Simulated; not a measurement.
Program: an electronic-structure code. Geometries: PBE0-D4/def2-TZVP. ΔE: electronic, gas phase. CBS: MP2 limit from def2 TZ/QZ plus the TZ coupled-cluster correction, frozen cores. This one scheme is used for every species. DFT in def2-TZVPP. B3LYP here is the variant with VWN-RPA as its local correlation; programs differ in this. One conformer a species, not always the lowest.

Reaction (substitution at a C–Si bond): `CC[SiH](N)[SiH3]` + `C=CC(=O)O` → `C=CC(=O)OCC` + `N[SiH2][SiH3]`

```
             level  ΔE (kJ/mol)  difference from CCSD(T)/CBS
            PBE-D4         63.8                          0.3
         r2SCAN-D4         61.4                         -2.1
           PBE0-D4         65.3                          1.8
          B3LYP-D4         59.3                         -4.2
           ωB97X-V         57.2                         -6.3
           ωB97M-V         62.7                         -0.8
            B2PLYP         57.9                         -5.6
               PBE         61.1                         -2.4
            r2SCAN         60.7                         -2.8
              PBE0         62.8                         -0.7
             B3LYP         54.8                         -8.7
     HF/def2-TZVPP         48.6                        -14.9
    MP2/def2-TZVPP         66.6                          3.1
SCS-MP2/def2-TZVPP         60.2                         -3.3
   CCSD/def2-TZVPP         60.2                         -3.3
CCSD(T)/def2-TZVPP         60.3                         -3.2
     HF/def2-QZVPP         48.4                        -15.1
    MP2/def2-QZVPP         68.4                          4.9
SCS-MP2/def2-QZVPP         62.2                         -1.3
      HF/CBS(def2)         48.3                        -15.2
     MP2/CBS(def2)         69.8                          6.3
    CCSD/CBS(def2)         63.4                         -0.1
       CCSD(T)/CBS         63.5                            0
```

Largest T1 diagnostic among the species: 0.015.

In def2-TZVPP, CCSD(T) changes the Hartree–Fock value by +11.8 kJ/mol (the triples alone add +0.1 kJ/mol) and MP2 changes it by +18.1 kJ/mol. The D4 term adds +4.5 kJ/mol with B3LYP and +2.5 kJ/mol with PBE0; it sums over pairs of atoms, weighted by their polarisabilities, and B3LYP, whose exchange is more repulsive, gets the larger term.

CCSD(T)/CBS has its own doubt, a few kJ/mol and more with outer-core shells, so smaller differences from it don't rank the levels.

Wall times of runs on species here (9 to 16 atoms): PBE-D4/def2-TZVPP single point (4 runs), 0.65 to 7 s each on 2 to 4 threads, plus one NVIDIA H100 GPU for 2 of the runs; B3LYP-D4/def2-TZVPP single point (4 runs), 1 to 11 s each on 2 to 4 threads, plus one NVIDIA H100 GPU for 2 of the runs; B97M-V/def2-TZVPP single point (3 runs), 1.6 to 15 s each on 2 to 4 threads, plus one NVIDIA H100 GPU for one of the runs; PBE0-D4/def2-TZVP vibrational analysis (2 runs), 27 to 86 s each on 2 to 4 threads, plus one NVIDIA H100 GPU for one of the runs. They ran on AMD EPYC 7R13 or AMD EPYC 9R45 (where recorded). Some hosts and some GPUs were shared, and the program was a development build.
